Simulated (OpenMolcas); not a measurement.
# Th3+: moving or changing the point charges

Th3+ among 6 point charges of -0.5 e arranged as a trigonal prism (D3h), 2.46 Å from the ion, with a polar angle of 55.5° against the regular 49.1°. The active orbitals were held to one l.
```
   2.0269    0.0000    1.3940  -0.50
  -1.0135    1.7554    1.3940  -0.50
  -1.0135   -1.7554    1.3940  -0.50
   2.0269    0.0000   -1.3940  -0.50
  -1.0135    1.7554   -1.3940  -0.50
  -1.0135   -1.7554   -1.3940  -0.50
```

```
Program             : OpenMolcas 26.06
Method              : CASSCF
Basis               : ANO-RCC-VTZP [9s8p6d4f2g1h]
Scalar Hamiltonian  : DKH2, point nucleus
Active space        : 1 electron in 7 orbitals (5f)
State averaging     : 2S+1 = 2 odd, 7 roots
Spin-orbit coupling : RASSI with atomic mean-field integrals over the reference wave functions
```

Runs around this geometry, states (labels of D3, the rotations of D3h). Energies in cm-1 above the lowest state or level, χT in cm3 K/mol.

```csv
R (Å),q (e),Ground state,First state of that spin,First gap with spin-orbit (degeneracies),Width of lowest J,χT at 300 K
2.46,-0.25,2A2,2E 79.2,"221.3 (2, 2)",598,0.671
2.46,-0.5,2A2,2E 169.0,"361.4 (2, 2)",1015,0.567
2.62,-0.5,2A2,2E 138.8,"334.8 (2, 2)",921,0.587
2.93,-0.5,2A2,2E 92.1,"282.8 (2, 2)",746,0.630
```

Taking the width of the lowest J multiplet as R^-n, n = -ln(746 / 1015) / ln(2.93 / 2.46) = 1.8 between the shortest and longest distance.

Scaling the charges by -0.25 / -0.5 = 0.50 scales the width of the lowest J multiplet by 598 / 1015 = 0.59; with fixed orbitals a first-order splitting would follow the charge.

Point charges carry no covalency, so the field is a model and not that of real ligands. No measured value stands beside these numbers.

Timing: 4 timed runs behind this needed 8.1 to 33 s of wall time each, on one thread of Intel Xeon Platinum 8259CL (Skylake/Cascade Lake) or Intel Xeon Platinum 8559C (Emerald Rapids), where recorded. Launch command: `OMP_NUM_THREADS=1 MOLCAS_MEM=2252 MOLCAS_PROJECT=a pymolcas a.inp > a.log`. Some hosts were shared with other jobs, which can slow a run.
